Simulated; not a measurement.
Reaction (redistribution): `BCC(B)O` + `BC` → `BB` + `BCC(C)O`

Gas-phase electronic energies from the program, PBE0-D4/def2-TZVP geometries. CBS: MP2 limit from def2 TZ/QZ plus the TZ coupled-cluster correction, frozen cores. This one scheme is used for every species. DFT in def2-TZVPP. One conformer a species, not always the lowest.

`BCC(B)O`:

Z-matrix (Å, degrees):
```
C
C 1 1.555
B 1 1.551 2 116.5
H 1 1.108 2 109.9 3 116.6
H 1 1.097 2 112.3 3 -128.0
O 2 1.412 1 111.5 3 -50.4
B 2 1.549 1 100.5 3 -170.2
H 2 1.100 1 107.4 3 71.4
H 3 1.201 1 122.6 2 9.8
H 3 1.196 1 119.6 2 -171.4
H 6 0.962 2 108.1 1 60.0
H 7 1.197 2 119.0 1 -75.6
H 7 1.195 2 120.2 1 97.7
```

`BC`:

Z-matrix (Å, degrees):
```
C
B 1 1.548
H 1 1.091 2 115.2
H 1 1.105 2 103.3 3 -114.8
H 1 1.091 2 115.2 3 130.4
H 2 1.199 1 120.9 3 -157.0
H 2 1.199 1 120.9 3 26.7
```

`BB`:

Z-matrix (Å, degrees):
```
B
B 1 1.628
H 1 1.201 2 122.2
H 1 1.201 2 122.0 3 -180.0
H 2 1.201 1 122.1 3 90.0
H 2 1.201 1 122.2 3 -90.1
```

`BCC(C)O`:

```xyz
14

B     1.996    0.805   -0.396
C     0.781    0.378    0.473
C    -0.345   -0.300   -0.281
C    -1.477   -0.765    0.613
O    -0.800    0.664   -1.223
H     2.749    1.658   -0.021
H     2.243    0.230   -1.418
H     0.387    1.202    1.080
H     1.213   -0.330    1.202
H     0.071   -1.166   -0.818
H    -1.897    0.080    1.163
H    -1.126   -1.509    1.332
H    -2.280   -1.225    0.027
H    -1.516    0.278   -1.735
```

```json
{"level": "PBE-D4", "ΔE (kcal/mol)": "6.6", "difference from CCSD(T)/CBS": "-0.2"}
{"level": "PBE0-D4", "ΔE (kcal/mol)": "6.7", "difference from CCSD(T)/CBS": "-0.1"}
{"level": "ωB97X-V", "ΔE (kcal/mol)": "6.1", "difference from CCSD(T)/CBS": "-0.7"}
{"level": "HF/def2-TZVPP", "ΔE (kcal/mol)": "5.4", "difference from CCSD(T)/CBS": "-1.4"}
{"level": "SCS-MP2/def2-TZVPP", "ΔE (kcal/mol)": "7.3", "difference from CCSD(T)/CBS": "0.5"}
{"level": "CCSD/def2-TZVPP", "ΔE (kcal/mol)": "6.4", "difference from CCSD(T)/CBS": "-0.4"}
{"level": "CCSD(T)/def2-TZVPP", "ΔE (kcal/mol)": "6.8", "difference from CCSD(T)/CBS": "0.0"}
{"level": "HF/def2-QZVPP", "ΔE (kcal/mol)": "5.4", "difference from CCSD(T)/CBS": "-1.4"}
{"level": "MP2/def2-QZVPP", "ΔE (kcal/mol)": "8.1", "difference from CCSD(T)/CBS": "1.3"}
{"level": "CCSD/CBS(def2)", "ΔE (kcal/mol)": "6.4", "difference from CCSD(T)/CBS": "-0.4"}
{"level": "CCSD(T)/CBS", "ΔE (kcal/mol)": "6.8", "difference from CCSD(T)/CBS": "0"}
```

Largest T1 diagnostic among the species: 0.012.

In def2-TZVPP, CCSD(T) changes the Hartree–Fock value by +1.5 kcal/mol (the triples alone add +0.4 kcal/mol) and MP2 changes it by +2.8 kcal/mol.

CCSD(T)/CBS has its own doubt, a few kJ/mol and more with outer-core shells, so smaller differences from it don't rank the levels.

Wall-clock times of runs on species here (6 to 14 atoms): PBE0-D4/def2-TZVPP single point (4 runs), 0.75 to 2.6 s each on 2 to 4 threads; PBE-D4/def2-TZVPP single point (4 runs), 0.8 to 2.3 s each on 2 to 4 threads; CCSD(T)/def2-QZVPP single point, 6.5 s on one NVIDIA H100 GPU, with 2 threads; MP2/def2-QZVPP single point (3 runs), 3.2 to 24 s each on 2 to 4 threads; PBE0-D4/def2-TZVP vibrational analysis (2 runs), 17 to 38 s each on 2 threads; CCSD(T)/def2-TZVPP single point (4 runs), 2.3 s to 2.8 min each on 2 to 4 threads. They ran on various AMD EPYC and Arm Neoverse processors (where recorded). Some hosts and some GPUs were shared, and the program was a development build.
